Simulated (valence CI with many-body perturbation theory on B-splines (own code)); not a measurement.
**Lr LXXI: calculated level list**

Calculated by relativistic CI+MBPT: five valence electrons over a frozen Dirac-Fock core [Ar] 3d10, radial functions for each j: 11 s, 11 p, 10 d, 8 f, 5 g, 2 h, with the one-electron correlation potential Σ1, the two-electron term Σ2, the three-electron term Σ3, Breit, model QED; selected CI, second order for the rest, scaled by the run's own slope (own B-spline code, finite nucleus).

No measured spectrum was set against this ion. As an estimate, large intervals hold to a few tenths of a per cent, small ones and those within an open d or f shell to about a per cent. Among the levels kept, up to 2200 cm⁻¹ of a level comes from second order outside the variational space, and about a tenth of that is noise between levels of different J, which matters for small intervals.

Levels 91 to 135 of 184, with energies above the lowest level, (4s^2 4p1/2^2 4p3/2) J=3/2. "Leading %" is the weight of the configuration and term that name the level; weights of strongly mixed levels are sums over their largest components and can fall short. In the jj column 3d3/2^4 stands for four electrons in 3d with j = 3/2. Lifetimes count E1, E2, E3, M1 and M2 decay at the calculated energies, and are blank where another channel may lead or the interval is too uncertain; long ones can be off by a factor of two.

```csv
No.,Configuration,Term,J,E (Ry),Leading %,Lifetime,g,Leading jj
91,4s 4p2 4d2,2P,1/2,104.91,34,612 fs,1.264,4s 4p1/2^2 4d3/2 4d5/2 (97 %)
92,4s 4p3 4f,4D,1/2,105.08,57,678 fs,-0.009,4s 4p1/2^2 4p3/2 4f5/2 (97 %)
93,4s 4p3 4f,4D,3/2,105.11,24,342 fs,1.001,4s 4p1/2^2 4p3/2 4f5/2 (67 %)
94,4s2 4p2 4d,4P,3/2,105.45,24,49.6 fs,1.177,4s^2 4p3/2^2 4d3/2 (82 %)
95,4s2 4p2 4d,2F,5/2,105.49,26,62.6 fs,1.148,4s^2 4p3/2^2 4d3/2 (94 %)
96,4s2 4p2 4d,2F,7/2,105.53,41,75.7 fs,1.096,4s^2 4p3/2^2 4d3/2 (98 %)
97,4s2 4p2 4d,4P,1/2,105.62,47,49.7 fs,1.725,4s^2 4p3/2^2 4d3/2 (91 %)
98,4s 4p3 4f,4G,9/2,105.71,19,432 fs,1.188,4s 4p1/2^2 4p3/2 4f5/2 (64 %)
99,4s 4p3 4f,2F,5/2,106.33,33,128 fs,0.930,4s 4p1/2^2 4p3/2 4f5/2 (85 %)
100,4s2 4p2 4d,2D,3/2,106.63,70,65.8 fs,0.813,4s^2 4p3/2^2 4d3/2 (97 %)
101,4s 4p3 4f,2D,3/2,106.85,34,119 fs,0.775,4s 4p1/2^2 4p3/2 4f5/2 (90 %)
102,4s 4p3 4f,2G,7/2,107.02,28,159 fs,0.969,4s 4p1/2^2 4p3/2 4f5/2 (67 %)
103,4s 4p3 4f,4G,11/2,107.31,51,1.50 ps,1.269,4s 4p1/2^2 4p3/2 4f7/2 (99 %)
104,4s 4p3 4f,4F,7/2,107.69,27,539 fs,1.191,4s 4p1/2^2 4p3/2 4f7/2 (83 %)
105,4s 4p3 4f,4F,9/2,107.69,39,1.19 ps,1.227,4s 4p1/2^2 4p3/2 4f7/2 (82 %)
106,4s 4p3 4f,2F,5/2,108.10,32,838 fs,1.068,4s 4p1/2^2 4p3/2 4f7/2 (92 %)
107,4s 4p3 4f,2D,3/2,108.75,44,1.33 ps,0.836,4s 4p1/2^2 4p3/2 4f7/2 (94 %)
108,4s 4p3 4f,2F,7/2,109.21,35,144 fs,1.099,4s 4p1/2^2 4p3/2 4f7/2 (86 %)
109,4s 4p3 4f,2G,9/2,109.27,35,135 fs,1.118,4s 4p1/2^2 4p3/2 4f7/2 (93 %)
110,4s2 4p 4d 4f,4I,9/2,109.56,58,6.35 ps,0.809,4s^2 4p1/2 4d3/2 4f5/2 (99 %)
111,4s 4p3 4f,2D,5/2,109.67,32,131 fs,1.188,4s 4p1/2^2 4p3/2 4f7/2 (91 %)
112,4s2 4p 4d 4f,4G,5/2,110.59,41,302 fs,0.787,4s^2 4p1/2 4d3/2 4f5/2 (97 %)
113,4s2 4p 4d 4f,4H,7/2,110.88,49,637 fs,0.799,4s^2 4p1/2 4d3/2 4f5/2 (98 %)
114,4s2 4p 4d 4f,2D,3/2,111.20,39,430 fs,0.821,4s^2 4p1/2 4d3/2 4f5/2 (97 %)
115,4s2 4p2 4d,2F,7/2,112.23,50,38.8 ps,1.239,4s^2 4p3/2^2 4d5/2 (99 %)
116,4s2 4p 4d 4f,2P,1/2,112.31,41,746 fs,0.948,4s^2 4p1/2 4d3/2 4f5/2 (98 %)
117,4s2 4p2 4d,4F,9/2,112.33,63,11.0 ps,1.245,4s^2 4p3/2^2 4d5/2 (96 %)
118,4s 4p2 4d2,4F,9/2,112.45,31,356 fs,1.258,4s 4p1/2^2 4d5/2^2 (88 %)
119,4s2 4p 4d 4f,2G,7/2,112.50,37,44.8 fs,0.850,4s^2 4p1/2 4d3/2 4f5/2 (92 %)
120,4s2 4p2 4d,2P,1/2,112.95,61,1.54 ps,1.119,4s^2 4p3/2^2 4d5/2 (98 %)
121,4s 4p2 4d2,2D,5/2,113.00,22,341 fs,1.324,4s 4p1/2^2 4d5/2^2 (92 %)
122,4s2 4p 4d 4f,2H,9/2,113.20,26,1.36 ps,1.017,4s^2 4p1/2 4d3/2 4f7/2 (97 %)
123,4s2 4p 4d 4f,2F,5/2,113.23,36,49.7 fs,0.875,4s^2 4p1/2 4d3/2 4f5/2 (79 %)
124,4s2 4p 4d 4f,4G,7/2,113.32,24,743 fs,1.061,4s^2 4p1/2 4d3/2 4f7/2 (94 %)
125,4s2 4p 4d 4f,2D,3/2,113.33,39,41.9 fs,0.825,4s^2 4p1/2 4d3/2 4f5/2 (93 %)
126,4s2 4p 4d 4f,4D,5/2,113.67,22,247 fs,1.139,4s^2 4p1/2 4d3/2 4f7/2 (82 %)
127,4s2 4p 4d 4f,4I,11/2,113.70,34,2.11 ps,0.999,4s^2 4p1/2 4d3/2 4f7/2 (96 %)
128,4s 4p2 4d2,2D,3/2,113.78,23,354 fs,1.075,4s 4p1/2^2 4d5/2^2 (87 %)
129,4s 4p2 4d2,2F,7/2,113.82,25,320 fs,1.085,4s 4p1/2^2 4d5/2^2 (91 %)
130,4s2 4p2 4d,2D,5/2,113.89,73,61.6 ps,1.200,4s^2 4p3/2^2 4d5/2 (99 %)
131,4s2 4p 4d 4f,4P,3/2,113.92,28,900 fs,1.403,4s^2 4p1/2 4d3/2 4f7/2 (90 %)
132,4p5,2P°,3/2,113.97,77,71.1 fs,1.305,4p1/2^2 4p3/2^3 (77 %)
133,4s 4p2 4d2,4P,1/2,114.30,40,362 fs,1.953,4s 4p1/2^2 4d5/2^2 (96 %)
134,4s2 4p2 4d,2P,3/2,114.73,44,388 fs,1.203,4s^2 4p3/2^2 4d5/2 (97 %)
135,4s2 4p2 4d,2D,5/2,115.17,51,283 fs,1.194,4s^2 4p3/2^2 4d5/2 (96 %)
```

Where two levels of one J and parity lie close, their mixing, g and order are uncertain.

Timing: the calculation behind this took 5.4 min (wall time) on one thread of Arm Neoverse V1. The host was shared, so the time is rough.
